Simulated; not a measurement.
Ge2+, configuration [Ne] 3s2 3p5 3d10 4s2 4f1 (not the ground configuration). Calculated with a radial shooting solver on a logarithmic mesh with Libxc functionals: Dirac Kohn-Sham, revPBE, spin-unpolarised, spherical densities, finite nucleus; open shells fill j = l - 1/2 first; Fermi nuclear charge, rms radius 4.0742 fm.

Spin-orbit splittings of the eigenvalues, e(l+1/2) - e(l-1/2), with zeta = 2 splitting/(2l+1) and mean radii in bohr:

shell	occ.	splitting (eV)	zeta (eV)	<r> j=l-1/2	<r> j=l+1/2
2p	6	31.93	21.28	0.1811	0.1847
3p	5	4.378	2.919	0.6317	0.6417
3d	10	0.6305	0.2522	0.6924	0.6965
4f	1	0.0001460	0.00004171	5.707	5.707

Run time: the calculation behind this took 0.15 s of wall time on one thread (processor not recorded).
